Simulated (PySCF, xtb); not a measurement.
B2(mu-H)2(H)4 (B2H6), SMILES B.B (of the two monomers; the molecule is their bridged dimer), neutral, multiplicity 1.

Harmonic wavenumbers (cm⁻¹) from GFN2-xTB run with xtb at its own minimum, in rising order: 385, 639, 684, 798, 835, 915, 1059, 1153, 1176, 1187, 1431, 1467, 1610, 1893, 2601, 2602, 2627, 2635.

Question: What does PBE-D3(BJ)/def2-TZVP in PySCF give at its own minimum? (The exact figures need the calculation; the answer reports its results.)

Answer: 304, 802, 827, 868, 879, 907, 937, 952, 1146, 1151, 1675, 1848, 2001, 2144, 2549, 2561, 2640, 2655. Paired by order, the mean absolute difference is 127 cm⁻¹ and the zero-point energies are 36.7 and 38.4 kcal/mol.
